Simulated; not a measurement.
Valence configurations of Bh (all share [Rn]). Method: Dirac Kohn-Sham, PBEsol, spin-unpolarised, spherical densities, finite nucleus; open shells fill j = l - 1/2 first; Fermi nuclear charge, rms radius 5.97 fm (estimated from 0.836 A^(1/3) + 0.57 fm); computed with a radial shooting solver on a logarithmic mesh with Libxc functionals. Energies are relative to 5f14 6d5 7s2; eigenvalues in eV.

| valence | E (eV) | e(5f5/2) | e(5f7/2) | e(6d3/2) | e(6d5/2) | e(7p1/2) |
|---|---|---|---|---|---|---|
| 5f14 6d5 7s2 | 0.000 | -36.992 | -32.909 | -5.060 | -3.468 | - |
| 5f14 6d4 7s2 7p1 | 1.633 | -39.433 | -35.348 | -6.805 | - | -3.046 |
| 5f14 6d6 7s1 | 3.717 | -35.977 | -31.896 | -4.470 | -2.954 | - |
| 5f13.5 6d5.5 7s2 | 15.317 | -39.871 | -35.724 | -5.608 | -3.896 | - |
| 5f13.5 6d5 7s2 7p0.5 | 16.238 | -41.119 | -36.971 | -6.518 | -4.737 | -2.690 |
| 5f13.5 6d4.5 7s2 7p1 | 17.366 | -42.393 | -38.243 | -7.428 | -5.579 | -3.109 |
| 5f13.5 6d4.5 7s1 7p2 | 22.793 | -43.547 | -39.396 | -8.378 | -6.480 | -3.656 |
| 5f13 6d5 7s2 7p1 | 34.299 | -45.357 | -41.143 | -8.043 | -6.075 | -3.162 |
| 5f13 6d4.5 7s2 7p1.5 | 35.870 | -46.685 | -42.469 | -8.984 | -6.948 | -3.576 |
| 5f12 6d7 7s2 | 68.468 | -48.561 | -44.221 | -7.224 | -5.161 | - |

NIST lists [Rn] 5f14 6d5 7s2 as the ground configuration; this level of theory agrees among the configurations tried. The energies are those of spherical spin-averaged densities, not of single terms.

Time and hardware: 10 timed runs behind this took 0.28 to 0.31 s of wall time each (median 0.3 s), on one thread (processor not recorded).
